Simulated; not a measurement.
The curium ion Cm9+, 87 electrons, occupied as [Hg] 5f5 6p2.

Calculated with a radial shooting solver on a logarithmic mesh with Libxc functionals: scalar-relativistic Kohn-Sham, PBEsol, spin-polarised, spherical densities, finite nucleus; open shells are filled with parallel spins first (spin-orbit coupling, left out, can overturn this in heavy ions); Fermi nuclear charge, rms radius 5.8153 fm.

Energy parts (eV):
total: -848226.40
kinetic: 1014969.75
electron-nucleus: -2151880.25
Hartree: 302235.67
exchange-correlation: -13551.57

Orbitals (lengths in bohr, moments of r in powers of bohr; <r^-3> diverges for s and p1/2):
[
 {"orbital": "1s up", "occ.": "1", "eigenvalue (eV)": "-128792.0", "<r^-3>": "-", "<r>": "0.01281", "<r^2>": "0.0002318", "<r^4>": "1.559e-07"},
 {"orbital": "1s down", "occ.": "1", "eigenvalue (eV)": "-128791.9", "<r^-3>": "-", "<r>": "0.01281", "<r^2>": "0.0002318", "<r^4>": "1.559e-07"},
 {"orbital": "2s up", "occ.": "1", "eigenvalue (eV)": "-24592.03", "<r^-3>": "-", "<r>": "0.05373", "<r^2>": "0.003443", "<r^4>": "0.00002089"},
 {"orbital": "2s down", "occ.": "1", "eigenvalue (eV)": "-24591.93", "<r^-3>": "-", "<r>": "0.05373", "<r^2>": "0.003443", "<r^4>": "0.00002088"},
 {"orbital": "2p up", "occ.": "3", "eigenvalue (eV)": "-20152.77", "<r^-3>": "57020", "<r>": "0.05065", "<r^2>": "0.003149", "<r^4>": "0.00001985"},
 {"orbital": "2p down", "occ.": "3", "eigenvalue (eV)": "-20152.64", "<r^-3>": "57020", "<r>": "0.05065", "<r^2>": "0.003149", "<r^4>": "0.00001985"},
 {"orbital": "3s up", "occ.": "1", "eigenvalue (eV)": "-6393.738", "<r^-3>": "-", "<r>": "0.1387", "<r^2>": "0.02206", "<r^4>": "0.0007347"},
 {"orbital": "3s down", "occ.": "1", "eigenvalue (eV)": "-6392.902", "<r^-3>": "-", "<r>": "0.1387", "<r^2>": "0.02206", "<r^4>": "0.0007346"},
 {"orbital": "3p up", "occ.": "3", "eigenvalue (eV)": "-5173.406", "<r^-3>": "14060", "<r>": "0.1439", "<r^2>": "0.02405", "<r^4>": "0.0009048"},
 {"orbital": "3p down", "occ.": "3", "eigenvalue (eV)": "-5172.527", "<r^-3>": "14070", "<r>": "0.1439", "<r^2>": "0.02405", "<r^4>": "0.0009047"},
 {"orbital": "3d up", "occ.": "5", "eigenvalue (eV)": "-4179.634", "<r^-3>": "1502", "<r>": "0.1312", "<r^2>": "0.02010", "<r^4>": "0.0007025"},
 {"orbital": "3d down", "occ.": "5", "eigenvalue (eV)": "-4178.923", "<r^-3>": "1502", "<r>": "0.1312", "<r^2>": "0.02010", "<r^4>": "0.0007024"},
 {"orbital": "4s up", "occ.": "1", "eigenvalue (eV)": "-1766.893", "<r^-3>": "-", "<r>": "0.2989", "<r^2>": "0.1008", "<r^4>": "0.01451"},
 {"orbital": "4s down", "occ.": "1", "eigenvalue (eV)": "-1766.265", "<r^-3>": "-", "<r>": "0.2990", "<r^2>": "0.1008", "<r^4>": "0.01451"},
 {"orbital": "4p up", "occ.": "3", "eigenvalue (eV)": "-1368.604", "<r^-3>": "3786", "<r>": "0.3238", "<r^2>": "0.1190", "<r^4>": "0.02057"},
 {"orbital": "4p down", "occ.": "3", "eigenvalue (eV)": "-1368.034", "<r^-3>": "3785", "<r>": "0.3237", "<r^2>": "0.1189", "<r^4>": "0.02055"},
 {"orbital": "4d up", "occ.": "5", "eigenvalue (eV)": "-990.7836", "<r^-3>": "371.7", "<r>": "0.3351", "<r^2>": "0.1291", "<r^4>": "0.02548"},
 {"orbital": "4d down", "occ.": "5", "eigenvalue (eV)": "-990.1531", "<r^-3>": "371.7", "<r>": "0.3350", "<r^2>": "0.1290", "<r^4>": "0.02543"},
 {"orbital": "4f up", "occ.": "7", "eigenvalue (eV)": "-599.2486", "<r^-3>": "84.66", "<r>": "0.3273", "<r^2>": "0.1248", "<r^4>": "0.02730"},
 {"orbital": "4f down", "occ.": "7", "eigenvalue (eV)": "-598.3592", "<r^-3>": "84.67", "<r>": "0.3272", "<r^2>": "0.1247", "<r^4>": "0.02719"},
 {"orbital": "5s up", "occ.": "1", "eigenvalue (eV)": "-501.5898", "<r^-3>": "-", "<r>": "0.6126", "<r^2>": "0.4192", "<r^4>": "0.2451"},
 {"orbital": "5s down", "occ.": "1", "eigenvalue (eV)": "-498.8913", "<r^-3>": "-", "<r>": "0.6112", "<r^2>": "0.4173", "<r^4>": "0.2426"},
 {"orbital": "5p up", "occ.": "3", "eigenvalue (eV)": "-375.2797", "<r^-3>": "948.4", "<r>": "0.6901", "<r^2>": "0.5338", "<r^4>": "0.4034"},
 {"orbital": "5p down", "occ.": "3", "eigenvalue (eV)": "-371.9179", "<r^-3>": "957.2", "<r>": "0.6878", "<r^2>": "0.5303", "<r^4>": "0.3977"},
 {"orbital": "5d up", "occ.": "5", "eigenvalue (eV)": "-247.9834", "<r^-3>": "78.56", "<r>": "0.7947", "<r^2>": "0.7145", "<r^4>": "0.7524"},
 {"orbital": "5d down", "occ.": "5", "eigenvalue (eV)": "-243.8828", "<r^-3>": "79.73", "<r>": "0.7904", "<r^2>": "0.7068", "<r^4>": "0.7361"},
 {"orbital": "6s up", "occ.": "1", "eigenvalue (eV)": "-174.3855", "<r^-3>": "-", "<r>": "1.252", "<r^2>": "1.737", "<r^4>": "4.117"},
 {"orbital": "6s down", "occ.": "1", "eigenvalue (eV)": "-168.6013", "<r^-3>": "-", "<r>": "1.254", "<r^2>": "1.744", "<r^4>": "4.176"},
 {"orbital": "6p up", "occ.": "2", "eigenvalue (eV)": "-137.7212", "<r^-3>": "220.7", "<r>": "1.446", "<r^2>": "2.317", "<r^4>": "7.348"},
 {"orbital": "6p down", "occ.": "0", "eigenvalue (eV)": "-132.2352", "<r^-3>": "215.5", "<r>": "1.459", "<r^2>": "2.361", "<r^4>": "7.673"},
 {"orbital": "5f up", "occ.": "5", "eigenvalue (eV)": "-128.7234", "<r^-3>": "11.07", "<r>": "1.035", "<r^2>": "1.236", "<r^4>": "2.467"},
 {"orbital": "5f down", "occ.": "0", "eigenvalue (eV)": "-123.6259", "<r^-3>": "11.34", "<r>": "1.029", "<r^2>": "1.226", "<r^4>": "2.457"},
 {"orbital": "6d up", "occ.": "0", "eigenvalue (eV)": "-99.3318", "<r^-3>": "17.29", "<r>": "1.752", "<r^2>": "3.416", "<r^4>": "16.14"},
 {"orbital": "6d down", "occ.": "0", "eigenvalue (eV)": "-94.9534", "<r^-3>": "16.10", "<r>": "1.788", "<r^2>": "3.553", "<r^4>": "17.49"},
 {"orbital": "7s up", "occ.": "0", "eigenvalue (eV)": "-85.9966", "<r^-3>": "-", "<r>": "2.280", "<r^2>": "5.747", "<r^4>": "43.83"},
 {"orbital": "7s down", "occ.": "0", "eigenvalue (eV)": "-83.3345", "<r^-3>": "-", "<r>": "2.310", "<r^2>": "5.898", "<r^4>": "46.18"}
]

The highest occupied level is 5f up at -128.72 eV. The configuration is held as typed, so some empty levels lie below it. The density falls to 0.001 e/bohr^3 at r = 2.72 bohr. For comparison, the ionisation energy in NIST's Atomic Spectra Database is 144 eV (theoretical). In exact Kohn-Sham theory the highest level is minus the ionisation energy, but local and semilocal functionals leave it too shallow, through self-interaction and a potential that decays too fast; potentials with the right tail come closer. The spin density at the nucleus is -82.77 e/bohr^3 (1s -5.77, 2s -1.52, 3s -18.54, 4s 18.33, 5s -73.58, 6s -1.69). Spin moment in Bohr magnetons: 7. The electron density at the nucleus is 9.638e+06 e/bohr^3 (large components only). Summed over all electrons, <r^2> = 29.80 bohr^2, which gives a Langevin (diamagnetic) susceptibility term of -23.6 x 10^-6 cm^3/mol.

Time and hardware: the run behind this needed 0.34 s of wall time on one thread (processor not recorded).
